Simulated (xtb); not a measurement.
xtb input (GFN2-xTB):

```bash
xtb mol.xyz --gfn 2 --ohess tight --chrg -1 --uhf 1
```
mol.xyz:
```
2

Ge     1.18600130     0.03720616     0.02047305
Te    -1.16286401     0.02670606     0.01721306
```

Output:

```
-----------------------------------------------------------
     |                   =====================                   |
     |                           x T B                           |
     |                   =====================                   |
     |                         S. Grimme                         |
     |          Mulliken Center for Theoretical Chemistry        |
     |                    University of Bonn                     |
      -----------------------------------------------------------

   xtb is free software: you can redistribute it and/or modify it under
   the terms of the GNU Lesser General Public License as published by
   the Free Software Foundation, either version 3 of the License, or
   (at your option) any later version.

   xtb is distributed in the hope that it will be useful,
   but WITHOUT ANY WARRANTY; without even the implied warranty of
   MERCHANTABILITY or FITNESS FOR A PARTICULAR PURPOSE.  See the
   GNU Lesser General Public License for more details.

   Cite this work as:
   * C. Bannwarth, E. Caldeweyher, S. Ehlert, A. Hansen, P. Pracht,
     J. Seibert, S. Spicher, S. Grimme, WIREs Comput. Mol. Sci., 2020, 11,
     e01493. DOI: 10.1002/wcms.1493

   for GFN2-xTB:
   * C. Bannwarth, S. Ehlert and S. Grimme., J. Chem. Theory Comput., 2019,
     15, 1652-1671. DOI: 10.1021/acs.jctc.8b01176
   for GFN1-xTB:
   * S. Grimme, C. Bannwarth, P. Shushkov, J. Chem. Theory Comput., 2017,
     13, 1989-2009. DOI: 10.1021/acs.jctc.7b00118
   for GFN0-xTB:
   * P. Pracht, E. Caldeweyher, S. Ehlert, S. Grimme, ChemRxiv, 2019, preprint.
     DOI: 10.26434/chemrxiv.8326202.v1
   for GFN-FF:
   * S. Spicher and S. Grimme, Angew. Chem. Int. Ed., 2020, 59, 15665-15673.
     DOI: 10.1002/anie.202004239

   for ALPB and GBSA implicit solvation:
   * S. Ehlert, M. Stahn, S. Spicher, S. Grimme, J. Chem. Theory Comput.,
     2021, 17, 4250-4261. DOI: 10.1021/acs.jctc.1c00471

   for ddCOSMO and CPCM-X implicit solvation:
   * M. Stahn, S. Ehlert, S. Grimme, J. Phys. Chem. A,
     2023, XX, XXXX-XXXX. DOI: 10.1021/acs.jpca.3c04382

   for DFT-D4:
   * E. Caldeweyher, C. Bannwarth and S. Grimme, J. Chem. Phys., 2017,
     147, 034112. DOI: 10.1063/1.4993215
   * E. Caldeweyher, S. Ehlert, A. Hansen, H. Neugebauer, S. Spicher,
     C. Bannwarth and S. Grimme, J. Chem. Phys., 2019, 150, 154122.
     DOI: 10.1063/1.5090222
   * E. Caldeweyher, J.-M. Mewes, S. Ehlert and S. Grimme, Phys. Chem. Chem. Phys.
     2020, 22, 8499-8512. DOI: 10.1039/D0CP00502A

   for sTDA-xTB:
   * S. Grimme and C. Bannwarth, J. Chem. Phys., 2016, 145, 054103.
     DOI: 10.1063/1.4959605

   in the mass-spec context:
   * V. Asgeirsson, C. Bauer and S. Grimme, Chem. Sci., 2017, 8, 4879.
[...]
Topologies differ in total number of bonds
Writing topology from bond orders to xtbtopo.mol

molecular dipole:
                 x           y           z       tot (Debye)
Molecule has the following symmetry elements: (Cinf) (sigma)
It seems to be the Cinfv point group
 q only:        0.000      -0.060      -0.036
   full:        0.026      -0.060      -0.036       0.189
molecular quadrupole (traceless):
                xx          xy          yy          xz          yz          zz
 q only:       -5.342      -0.036       2.669      -0.011      -0.003       2.673
  q+dip:       -8.158      -0.052       4.077      -0.016      -0.003       4.081
   full:       -9.525      -0.061       4.760      -0.018      -0.003       4.764

           -------------------------------------------------
          |                Geometry Summary                 |
           -------------------------------------------------

      molecular mass/u    :      200.2306766
   center of mass at/Å    :       -0.3243355       0.0304563       0.0183779
  moments of inertia/u·Å² :        0.0000000E+00   0.2771116E+03   0.2771116E+03
rotational constants/cm⁻¹ :             Infinity   0.6083337E-01   0.6083337E-01

 * 1 selected distances

     #   Z          #   Z                                           value/Å
     0   0          0   0                                         0.0000000 (max)

 * 0 distinct bonds (by element types)

   Z      Z             #   av. dist./Å        max./Å        min./Å

           -------------------------------------------------
          |               Frequency Printout                |
           -------------------------------------------------
 vibrational frequencies (cm⁻¹)
eigval :        0.00     0.00     0.00     0.00     0.00   300.44
 reduced masses (amu)
   1: 92.57   2: 92.57   3:107.66   4:107.66   5:107.66   6: 92.57
 IR intensities (km·mol⁻¹)
   1:  0.34   2:  0.34   3:  4.87   4:  4.87   5:  4.87   6: 27.06
 Raman intensities (Ä⁴*amu⁻¹)
   1:  0.00   2:  0.00   3:  0.00   4:  0.00   5:  0.00   6:  0.00
 output can be read by thermo (or use thermo option).
 writing <g98.out> molden fake output.
 recommended (thermochemical) frequency scaling factor: 1.0
           -------------------------------------------------
          |             Thermodynamic Functions             |
           -------------------------------------------------

cin symmetry found (for desy threshold:  0.10E+00) used in thermo

          ...................................................
          :                      SETUP                      :
          :.................................................:
          :  # frequencies                           1      :
          :  # imaginary freq.                       0      :
          :  linear?                              true      :
          :  only rotor calc.                    false      :
          :  symmetry                              cin      :
          :  rotational number                       1      :
          :  scaling factor                  1.0000000      :
          :  rotor cutoff                   50.0000000 cm⁻¹ :
          :  imag. cutoff                  -20.0000000 cm⁻¹ :
          :.................................................:

    mode    ω/cm⁻¹     T·S(HO)/kcal·mol⁻¹    T·S(FR)/kcal·mol⁻¹   T·S(vib)
   ------------------------------------------------------------------------
   ------------------------------------------------------------------------

   temp. (K)  partition function   enthalpy   heat capacity  entropy
                                   cal/mol     cal/K/mol   cal/K/mol   J/K/mol
 298.15  VIB   1.31                  263.315      1.672      1.415
         ROT  0.341E+04              592.502      1.987     18.150
         INT  0.445E+04              855.816      3.660     19.565
         TR   0.274E+28             1481.254      4.968     41.769
         TOT                        2337.0703     8.6278    61.3339   256.6209

       T/K    H(0)-H(T)+PV         H(T)/Eh          T*S/Eh         G(T)/Eh
   ------------------------------------------------------------------------
    298.15    0.372436E-02    0.440880E-02    0.291417E-01   -0.247329E-01
   ------------------------------------------------------------------------

         :::::::::::::::::::::::::::::::::::::::::::::::::::::
Note: The following floating-point exceptions are signalling: IEEE_DIVIDE_BY_ZERO IEEE_UNDERFLOW_FLAG IEEE_DENORMAL
normal termination of xtb
         ::                  THERMODYNAMIC                  ::
         :::::::::::::::::::::::::::::::::::::::::::::::::::::
         :: total free energy          -5.110257366592 Eh   ::
         ::.................................................::
         :: total energy               -5.085524475691 Eh   ::
         :: zero point energy           0.000684445058 Eh   ::
         :: G(RRHO) w/o ZPVE           -0.025417335959 Eh   ::
         :: G(RRHO) contrib.           -0.024732890901 Eh   ::
         :::::::::::::::::::::::::::::::::::::::::::::::::::::

optimized geometry written to: xtbopt.xyz

           -------------------------------------------------
          | TOTAL ENERGY               -5.085524475691 Eh   |
          | TOTAL ENTHALPY             -5.081115672021 Eh   |
          | TOTAL FREE ENERGY          -5.110257366592 Eh   |
          | GRADIENT NORM               0.000519742369 Eh/α |
          | HOMO-LUMO GAP               0.000000000000 eV   |
           -------------------------------------------------

------------------------------------------------------------------------
------------------------------------------------------------------------
 total:
 SCF:
 ANC optimizer:
 analytical hessian:
```
